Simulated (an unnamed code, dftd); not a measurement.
Reaction: SiHCl3 (trichlorosilane, SMILES Cl[SiH](Cl)Cl) → SiHCl2 (SMILES Cl[SiH]Cl, doublet) + Cl (doublet) (the Cl-Si bond breaks)
Each species at its own B3LYP-D3(BJ)/def2-TZVP minimum (unnamed code).

Property: bond dissociation energy (enthalpy at 298 K, B3LYP-D3(BJ) rigid-rotor harmonic-oscillator terms), in kJ/mol. Radicals and triplets start from unrestricted determinants; spin-orbit coupling is neglected. Correlated methods leave the cores frozen. Rows without X2C or -DK are non-relativistic. CBS(X,Y): correlation extrapolated as X^-3, Hartree-Fock from the larger set (Q,5: extrapolated as (X+1)exp(-9√X)). A bracket is a step between two methods taken in the basis named. Functionals run without relativity, which enters their misses. Double hybrids freeze cores in their MP2 part. '+ core + X2C': CCSD(T) terms for core correlation (cc-pwCVTZ, 1s frozen past Ne) and scalar relativity (cc-pVTZ-DK).

```csv
level,program,bond dissociation energy (kJ/mol),difference against the last row
HF/cc-pV(T+d)Z,unnamed code,346.6,-125.2
r2SCAN-D4/def2-TZVPD,unnamed code + dftd4,452.8,-19.0
r2SCAN/def2-TZVPD,unnamed code,451.2,-20.6
B3LYP-D3(BJ)/def2-TZVPD,unnamed code + dftd3,441.7,-30.1
PBE0-D3(BJ)/def2-TZVPD,unnamed code + dftd3,453.9,-17.9
r2SCANh-D4/def2-TZVPD,unnamed code + dftd4,451.0,-20.8
B2PLYP-D3(BJ)/def2-TZVPD,unnamed code + dftd3,452.0,-19.8
MP2/cc-pV(Q+d)Z,unnamed code,486.8,15.0
CCSD/cc-pV(D+d)Z,unnamed code,413.6,-58.2
CCSD(T)/cc-pV(T+d)Z,unnamed code,449.5,-22.3
"CCSD(T)/CBS(cc-pV(T+d)Z,cc-pV(Q+d)Z)",unnamed code,472.5,0.7
CCSDT(Q)/cc-pV(D+d)Z,unnamed code,419.3,-52.5
"CCSD(T)/CBS(cc-pV(Q+d)Z,cc-pV(5+d)Z) + [CCSDT(Q) - CCSD(T)]/cc-pV(D+d)Z + core + X2C",unnamed code,471.8,0.0
```
